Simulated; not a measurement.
```yaml
crystal:
  periodic: [true, true, true]
  atoms:
    - {symbol: Si, position_ang: [-0.011074, -2.924396, -0.109661]}
    - {symbol: Si, position_ang: [0.479371, 0.050244, -2.451876]}
    - {symbol: Si, position_ang: [-2.159768, 0.055212, 0.358109]}
    - {symbol: Si, position_ang: [0.329364, 0.028856, 2.368485]}
    - {symbol: Si, position_ang: [-0.098405, 3.410632, -0.665958]}
    - {symbol: Si, position_ang: [-1.125757, -1.241286, -1.312097]}
    - {symbol: Si, position_ang: [1.465926, -1.742363, 1.289981]}
    - {symbol: Si, position_ang: [1.475093, 1.746281, -1.149899]}
    - {symbol: N, position_ang: [-0.864824, 0.796843, 1.311119]}
    - {symbol: H, position_ang: [0.720574, -3.906785, -0.988115]}
    - {symbol: H, position_ang: [-1.005290, -3.676523, 0.738989]}
    - {symbol: H, position_ang: [1.559808, -0.839371, -3.019591]}
    - {symbol: H, position_ang: [-0.184112, 0.755115, -3.610679]}
    - {symbol: H, position_ang: [-3.067124, -0.826222, 1.187097]}
    - {symbol: H, position_ang: [-2.991722, 1.173115, -0.208055]}
    - {symbol: H, position_ang: [-0.295433, -0.543286, 3.622477]}
    - {symbol: H, position_ang: [1.293738, 1.103696, 2.796507]}
    - {symbol: H, position_ang: [-1.487309, 3.104396, -1.169478]}
    - {symbol: H, position_ang: [-0.183228, 3.797852, 0.793358]}
    - {symbol: H, position_ang: [-2.136896, -1.814972, -2.275357]}
    - {symbol: H, position_ang: [2.052427, -2.633361, 2.357562]}
    - {symbol: H, position_ang: [2.597170, -1.225092, 0.439299]}
    - {symbol: H, position_ang: [2.580608, 2.337398, -1.992457]}
    - {symbol: H, position_ang: [2.115087, 1.242324, 0.116031]}
    - {symbol: H, position_ang: [-1.058234, 1.771703, 1.574218]}
basis:
  gaussian: {orbitals: "6-31++G**"}
total_charge: 1
hamiltonian: {xc: {name: SPW92}}
scf: {omitted_lower_state_checks: [starts]}
output: {forces: true}
```

```sh
$ dft run in.yaml --threads 2 --pin off --events-out ev --progress --plain --max-ram 22528MiB --backend cuda --devices 0, --max-vram 18GiB
```

Question: Predict how the program answers.

Answer: The input was rejected before any iteration. The species is marked periodic without a cell.
```
Error: YAML parse error: error: line 2 column 3: crystal: missing field `lattice` (a structure is typed as `lattice` and `atoms`, a molecule's as `atoms` in Å alone, or read from a run's directory, `checkpoint`)
 --> <input>:2:3
1 | crystal:
2 |   periodic: [true, true, true]
3 |   atoms:
4 |     - {symbol: Si, position_ang: [-0.011074, -2.924396, -0.109661]}
```

The run behind this (25 atoms in its input) lasted 0.05 s of wall time on one NVIDIA H100 GPU, with 2 threads of AMD EPYC 7R13. The host and GPU were shared, so the time is rough. The program was a development build.
